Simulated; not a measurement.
A set of 12 reactions (ligand exchange), with CCSD(T)/CBS values in kJ/mol:

```csv
reaction,ΔE
`O[SiH2][S][GeH3]` + `O[SiH](Cl)Cl` → `Cl[SiH](Cl)[O][GeH3]` + `O[SiH2]S`,5.3
`O[SiH](O)C#C[SiH3]` + `[NH2][GeH2][OH]` → `[OH][GeH2][NH][SiH](O)O` + `C#C[SiH3]`,-60.2
`[SiH3]OC1=CC1` + `CS[SiH2]O` → `CS[SiH2]O[SiH3]` + `OC1=CC1`,-21.3
`O[SiH2][AlH][SiH3]` + `OC=S` → `O[SiH2]OC=S` + `[AlH2][SiH3]`,-110.7
`C=[CH][AlH][CH2][SiH3]` + NH₃ → `[NH2][AlH][CH2][SiH3]` + `C=C`,-89.9
`CB[SiH]([SiH3])Cl` + CH₃NH₂ → `CN[SiH]([SiH3])Cl` + `BC`,-71.4
`C=C[SiH](O)[SiH2]O` + `N#CN` → `N#CN[SiH2]O` + `C=C[SiH2]O`,-89.4
`CB/N=[CH]\[GaH2]` + `BO` → `B[O][GaH2]` + `C=NBC`,-115.4
`[SiH3][Ga]([Cl])[Cl]` + `O[SiH3]` → `[SiH3][O][Ga]([Cl])[Cl]` + SiH₄,-35.2
`C[Se]C(O)O` + `[SiH3][SeH]` → `C[Se][Se][SiH3]` + `OCO`,-54.7
`C[SiH](Cl)[SnH3]` + `OC=S` → `C[SiH](Cl)OC=S` + `[SnH4]`,-71.4
`COB(C)S` + CH₃OH → `COB(C)OC` + H₂S,-59.5
```

Program: an electronic-structure code. Geometries: PBE0-D4/def2-TZVP. ΔE: electronic, gas phase. CCSD(T)/CBS adds triple-zeta CCSD(T) − MP2 to the extrapolated MP2 energy (def2 sets, frozen cores). This one scheme is used for every species. DFT in def2-TZVPP. B3LYP here is the variant with VWN-RPA as its local correlation; programs differ in this. Elements past krypton have def2 core potentials. For Ga, Ge, Se, Sn outer-core shells are correlated without core-valence functions, which leaves a few kJ/mol of doubt a bond. Scalar relativity is left out up to krypton. Each species was taken in one conformer, which may not be the lowest. Close contacts that the SMILES don't draw, and that count in the energies: H···Ga 2.00 Å in `CB/N=[CH]\[GaH2]`.

**Question.** Give the mean, mean absolute and largest difference (level minus CCSD(T)/CBS, kJ/mol) for: PBE-D4, r2SCAN-D4, PBE0-D4, ωB97M-V, B2PLYP, PBE0, B3LYP, HF/def2-TZVPP, SCS-MP2/def2-TZVPP, CCSD(T)/def2-TZVPP, MP2/def2-QZVPP, SCS-MP2/def2-QZVPP, HF/CBS(def2), CCSD/CBS(def2). (Estimate.)

**Answer.** Computed: 
```json
{"level": "PBE-D4", "mean": "10.3", "mean absolute": "12.2", "largest": "28.6"}
{"level": "r2SCAN-D4", "mean": "1.6", "mean absolute": "4.0", "largest": "-11.1"}
{"level": "PBE0-D4", "mean": "7.0", "mean absolute": "8.2", "largest": "19.4"}
{"level": "ωB97M-V", "mean": "-1.8", "mean absolute": "2.6", "largest": "-7.3"}
{"level": "B2PLYP", "mean": "-3.6", "mean absolute": "4.9", "largest": "-16.6"}
{"level": "PBE0", "mean": "7.3", "mean absolute": "8.6", "largest": "19.8"}
{"level": "B3LYP", "mean": "-1.6", "mean absolute": "5.6", "largest": "-23.5"}
{"level": "HF/def2-TZVPP", "mean": "-12.4", "mean absolute": "13.7", "largest": "-25.0"}
{"level": "SCS-MP2/def2-TZVPP", "mean": "-6.1", "mean absolute": "7.2", "largest": "-16.6"}
{"level": "CCSD(T)/def2-TZVPP", "mean": "-1.8", "mean absolute": "3.2", "largest": "-8.4"}
{"level": "MP2/def2-QZVPP", "mean": "-3.1", "mean absolute": "4.2", "largest": "-10.1"}
{"level": "SCS-MP2/def2-QZVPP", "mean": "-5.5", "mean absolute": "6.2", "largest": "-13.0"}
{"level": "HF/CBS(def2)", "mean": "-13.6", "mean absolute": "15.1", "largest": "-26.1"}
{"level": "CCSD/CBS(def2)", "mean": "-1.6", "mean absolute": "1.7", "largest": "-3.0"}
```

The largest T1 diagnostic in the set is 0.018, for `OC=S` (customary mark 0.02).

CCSD(T)/CBS is a level of theory with its own doubt, and the functionals carry their triple-zeta basis error, so these figures describe this set and don't rank the functionals.

Wall-clock times of runs on species here (3 to 15 atoms): PBE-D4/def2-TZVPP single point (47 runs), 0.2 to 15 s each on 2 to 4 threads, plus one NVIDIA H100 GPU for 4 of the runs; r2SCAN-D4/def2-TZVPP single point (47 runs), 0.45 to 10 s each on 2 to 4 threads, plus one NVIDIA H100 GPU for 4 of the runs; wB97M-V/def2-TZVPP single point (47 runs), 0.7 to 23 s each on 2 to 4 threads, plus one NVIDIA H100 GPU for 4 of the runs; CCSD(T)/def2-QZVPP single point (14 runs), 3.1 s to 1.9 min each on 2 to 4 threads, plus one NVIDIA H100 GPU for 7 of the runs; PBE0-D4/def2-TZVP relaxation (47 runs), 0.6 s to 3.6 min each on 2 to 4 threads, plus one NVIDIA H100 GPU for 5 of the runs; PBE0-D4/def2-TZVP vibrational analysis (35 runs), 2.9 s to 6.6 min each on 2 to 4 threads, plus one NVIDIA H100 GPU for 2 of the runs. They ran on various AMD EPYC, Arm Neoverse and Intel Xeon processors (where recorded). Some hosts and some GPUs were shared, so the times are rough. The program was a development build.
